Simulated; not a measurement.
Reactions of `FC=C(F)Br`.

Computed with an electronic-structure code on PBE0-D4/def2-TZVP structures; ΔE is electronic, products minus reactants. CBS: MP2 limit from def2 TZ/QZ plus the TZ coupled-cluster correction, frozen cores. This one scheme is used for every species, atoms too. Double bonds are as drawn, so ΔE can hold a change between cis and trans. DFT in def2-TZVPP. No spin–orbit coupling; open shells (•) take unrestricted orbitals. Spin–orbit coupling would lower the free atoms: a little for C, F; clearly for Br. For Br outer-core shells are correlated without core-valence functions, so the limit isn't a true one: a few kJ/mol of doubt a bond, and 10 to 20 or more in all where bonds break to atoms. Scalar relativity is left out up to krypton.

```
                                  reaction  MP2/CBS(def2) (kcal/mol)  ωB97X-V (kcal/mol)  CCSD(T)/CBS(def2) (kcal/mol)
    `F/C=C(\F)Br` + H–F → `FC=C(F)F` + HBr                       6.9                -0.1                           3.9
     `F/C=C(\F)Br` + H₂ → `F/C=C/Br` + H–F                     -31.0               -26.0                         -29.8
    `F/C=C(\F)Br` → Br• + 2 C• + 2 F• + H•                     565.2               540.6                         539.8
`F/C=C(\F)Br` + HCl → `F/C=C(/Cl)Br` + H–F                     -10.4                -3.3                          -7.0
 `F/C=C(\F)Br` + HCl → `F/C=C(\F)Cl` + HBr                       1.2                 0.1                           0.8
     `F/C=C(\F)Br` + H₂ → `C=C(F)Br` + H–F                     -32.9               -27.6                         -31.2
`F/C=C(\F)Br` + HBr → `F/C(Br)=C/Br` + H–F                     -14.0                -6.0                         -10.0
```

Largest T1 diagnostic: 0.013, for `FC=C(F)F`.

Wall-clock times of runs on species here (2 to 6 atoms): PBE0-D4/def2-TZVPP single point (11 runs), 0.05 to 6.5 s each; wB97X-V/def2-TZVPP single point (11 runs), 0.15 to 15 s each; PBE0-D4/def2-TZVP relaxation (11 runs), 0.15 to 55 s each; PBE0-D4/def2-TZVP vibrational analysis (8 runs), 0.15 to 92 s each. They ran on 2 to 4 threads of various AMD EPYC, Arm Neoverse and Intel Xeon processors (where recorded). Some hosts were shared, and the program was a development build.
